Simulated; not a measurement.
Ideal-gas functions of BrClFGeH, SMILES `[F][GeH]([Cl])[Br]` at 600 K and 1 bar, from a frequency run at PBE0-D4/def2-TZVP.

Molar mass 207.97 g/mol, point group C1 (symmetry number 1), electronic degeneracy 1, moments of inertia 142.987, 389.583, 486.847 u Å². Harmonic wavenumbers (cm⁻¹, unscaled): 122, 178, 204, 326, 450, 695, 701, 734, 2216.

Use S(trans) = R[1.5 ln M + 2.5 ln T − 1.1517]; rotational temperatures θ = 24.2544 K / I; S(rot) = R[ln(√π/σ · √(T³/θAθBθC)) + 1.5]; for each mode x = 1.438777 ν̃/T, S = R[x/(eˣ − 1) − ln(1 − e⁻ˣ)] and H = RT x/(eˣ − 1); 1 cm⁻¹ = 0.0119627 kJ/mol; R = 8.31446 J/(mol·K).

**Question.** By hand: the entropy, in J/(mol·K).

**Answer.** Translation 190.0. Rotation: θ = 0.1696, 0.0623, 0.0498 K, giving 128.4. Vibration, mode by mode: 18.56, 15.46, 14.34, 10.57, 8.07, 4.97, 4.91, 4.61, 0.26, in all 81.8. Electronic 0.0. Sum 400.2 J/(mol·K).

**Question.** By hand: H − E and G − E in kJ/mol, counted from the electronic energy.

**Answer.** Zero-point energy ½ × 5626 × 0.0119627 = 33.7; thermal vibration 24.0; translation, rotation and pV give 4 RT = 20.0. H − E = 77.7 kJ/mol, and G − E = 77.7 − 600 × 400.2/1000 = -162.4 kJ/mol.

Vibration gives 20 % of the entropy, 18.6 J/(mol·K) of it from the mode under 150 cm⁻¹: soft modes count most, and the harmonic formula is weakest for them. The sum counts one conformer and one mirror image; others add a mixing term.

Wall times of runs on this molecule (5 atoms): PBE0-D4/def2-TZVP relaxation, 17 s; PBE0-D4/def2-TZVP vibrational analysis, 72 s. They ran on 4 threads of Arm Neoverse V2. The hosts were shared, and the program was a development build.
